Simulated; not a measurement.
```yaml
crystal:
  periodic: [false, false, false]
  atoms:
    - {symbol: Hf, position_ang: [0.062122, 0.289104, -0.141011]}
    - {symbol: C, position_ang: [0.295273, 0.343098, 2.415574]}
    - {symbol: C, position_ang: [1.647282, 0.434277, 3.058068]}
    - {symbol: C, position_ang: [-0.544729, 1.440525, 2.040005]}
    - {symbol: C, position_ang: [-1.742748, 0.924282, 1.467675]}
    - {symbol: C, position_ang: [-1.655585, -0.504432, 1.486891]}
    - {symbol: C, position_ang: [-0.405961, -0.856495, 2.076178]}
    - {symbol: H, position_ang: [2.271520, -0.441572, 2.794315]}
    - {symbol: H, position_ang: [1.556607, 0.468916, 4.164823]}
    - {symbol: H, position_ang: [2.180384, 1.347010, 2.728243]}
    - {symbol: H, position_ang: [-0.290595, 2.500400, 2.158231]}
    - {symbol: H, position_ang: [-2.586628, 1.517290, 1.093502]}
    - {symbol: H, position_ang: [-2.422662, -1.205969, 1.135986]}
    - {symbol: H, position_ang: [-0.029090, -1.874310, 2.229105]}
    - {symbol: C, position_ang: [-0.981316, -0.932523, -2.126176]}
    - {symbol: C, position_ang: [-1.195800, -2.417832, -2.112150]}
    - {symbol: C, position_ang: [-1.905800, 0.069548, -1.699364]}
    - {symbol: C, position_ang: [-1.326150, 1.355908, -1.928908]}
    - {symbol: C, position_ang: [-0.040777, 1.155511, -2.516177]}
    - {symbol: C, position_ang: [0.177044, -0.246982, -2.621968]}
    - {symbol: H, position_ang: [-0.254235, -2.955185, -1.886973]}
    - {symbol: H, position_ang: [-1.561531, -2.768188, -3.101099]}
    - {symbol: H, position_ang: [-1.950126, -2.714605, -1.357014]}
    - {symbol: H, position_ang: [-2.903229, -0.123474, -1.284342]}
    - {symbol: H, position_ang: [-1.788597, 2.325755, -1.705348]}
    - {symbol: H, position_ang: [0.665916, 1.942096, -2.801662]}
    - {symbol: H, position_ang: [1.082388, -0.732594, -3.005168]}
    - {symbol: C, position_ang: [1.464202, 1.999241, -0.092698]}
    - {symbol: C, position_ang: [2.315731, 2.899689, -0.037744]}
    - {symbol: H, position_ang: [3.070921, 3.675215, 0.000467]}
    - {symbol: C, position_ang: [1.467712, -1.424009, -0.144078]}
    - {symbol: C, position_ang: [2.295738, -2.347909, -0.143379]}
    - {symbol: H, position_ang: [3.032719, -3.141784, -0.143792]}
basis:
  gaussian: {orbitals: def2-SVP}
hamiltonian: {xc: {name: revPBE}}
scf: {lower_state_search: light}
output: {forces: true}
```

```sh
$ dft run in.yaml --threads 2 --pin off --events-out ev --progress --plain --max-ram 32768MiB --backend cuda --devices 0, --max-vram 18GiB
```

It prints (some lines left out):

```
Functional definition: revPBE
3770 factors; their error is unknown
mean field evaluation 1: about -18109.5848 eV, gradient 1.1e2 eV
mean field evaluation 2: about -18028.1448 eV, gradient 2.1e2 eV
mean field evaluation 4: about -18140.0621 eV, gradient 3.4e1 eV
mean field evaluation 8: about -18143.0171 eV, gradient 4.9e-1 eV
mean field evaluation 16: about -18142.7894 eV, gradient 5.0e-2 eV
mean field -18142.78944642 eV, -666.7352145317 hartree, gradient 4.1e-5 eV, S^2 0.000000; 0 other end points of the search recorded, 0 dependent functions left out
reference -18142.78954353 eV, -666.7352181003 hartree; 62, 62 occupied and 274, 274 virtual orbitals, 3770 factors
Total energy: -18142.78954353 eV, -666.7352181003 hartree
Atom 0 at     0.062122     0.289104    -0.141011 Å, force     0.006187    -0.002244     0.010403 eV/Å
Atom 1 at     0.295273     0.343098     2.415574 Å, force     0.008054     0.001554     0.065146 eV/Å
Atom 2 at     1.647282     0.434277     3.058068 Å, force     0.186228     0.008505     0.100836 eV/Å
Atom 3 at    -0.544729     1.440525     2.040005 Å, force     0.000326     0.201578     0.082831 eV/Å
Atom 4 at    -1.742748     0.924282     1.467675 Å, force    -0.188402     0.115684     0.000763 eV/Å
Atom 5 at    -1.655585    -0.504432     1.486891 Å, force    -0.182075    -0.131744     0.003324 eV/Å
Atom 6 at    -0.405961    -0.856495     2.076178 Å, force     0.026890    -0.194393     0.096740 eV/Å
Atom 7 at     2.271520    -0.441572     2.794315 Å, force     0.017226     0.002374     0.026786 eV/Å
Atom 8 at     1.556607     0.468916     4.164823 Å, force     0.007835     0.000120     0.029530 eV/Å
Atom 9 at     2.180384     1.347010     2.728243 Å, force     0.017255    -0.005272     0.033625 eV/Å
Atom 10 at    -0.290595     2.500400     2.158231 Å, force    -0.014262     0.006675     0.015728 eV/Å
Atom 11 at    -2.586628     1.517290     1.093502 Å, force    -0.015504     0.007333     0.013970 eV/Å
Atom 12 at    -2.422662    -1.205969     1.135986 Å, force    -0.011292    -0.008956     0.021545 eV/Å
Atom 13 at    -0.029090    -1.874310     2.229105 Å, force    -0.018095    -0.002834     0.017092 eV/Å
Atom 14 at    -0.981316    -0.932523    -2.126176 Å, force    -0.025613    -0.038485    -0.049408 eV/Å
Atom 15 at    -1.195800    -2.417832    -2.112150 Å, force    -0.032653    -0.213788    -0.016713 eV/Å
Atom 16 at    -1.905800     0.069548    -1.699364 Å, force    -0.217586    -0.020081     0.006349 eV/Å
Atom 17 at    -1.326150     1.355908    -1.928908 Å, force    -0.113329     0.189454    -0.036065 eV/Å
Atom 18 at    -0.040777     1.155511    -2.516177 Å, force     0.105777     0.155006    -0.127446 eV/Å
Atom 19 at     0.177044    -0.246982    -2.621968 Å, force     0.146054    -0.069588    -0.143343 eV/Å
Atom 20 at    -0.254235    -2.955185    -1.886973 Å, force    -0.021198    -0.022070    -0.018434 eV/Å
Atom 21 at    -1.561531    -2.768188    -3.101099 Å, force    -0.014511    -0.017500    -0.019665 eV/Å
Atom 22 at    -1.950126    -2.714605    -1.357014 Å, force    -0.016309    -0.026699    -0.006608 eV/Å
Atom 23 at    -2.903229    -0.123474    -1.284342 Å, force    -0.012871     0.007770    -0.020294 eV/Å
Atom 24 at    -1.788597     2.325755    -1.705348 Å, force    -0.011031     0.013438    -0.011353 eV/Å
Atom 25 at     0.665916     1.942096    -2.801662 Å, force    -0.006585     0.003795    -0.021966 eV/Å
Atom 26 at     1.082388    -0.732594    -3.005168 Å, force     0.002495     0.005750    -0.021584 eV/Å
Atom 27 at     1.464202     1.999241    -0.092698 Å, force    -0.005909     0.003765    -0.024480 eV/Å
Atom 28 at     2.315731     2.899689    -0.037744 Å, force     0.173722     0.186841    -0.006017 eV/Å
Atom 29 at     3.070921     3.675215     0.000467 Å, force     0.008117     0.013095     0.000468 eV/Å
Atom 30 at     1.467712    -1.424009    -0.144078 Å, force     0.014411     0.015958    -0.003107 eV/Å
Atom 31 at     2.295738    -2.347909    -0.143379 Å, force     0.178713    -0.175080     0.000903 eV/Å
Atom 32 at     3.032719    -3.141784    -0.143792 Å, force     0.007935    -0.009963     0.000445 eV/Å
Dipole moment:    -0.389588    -0.089898     0.025987 e Å
```

Run time 15 s (2 threads of AMD EPYC 7R13 on a shared host and a share (18 GiB) of an NVIDIA H100 80GB HBM3).

In the def2 sets Hf takes a core potential; there is no spin–orbit coupling.
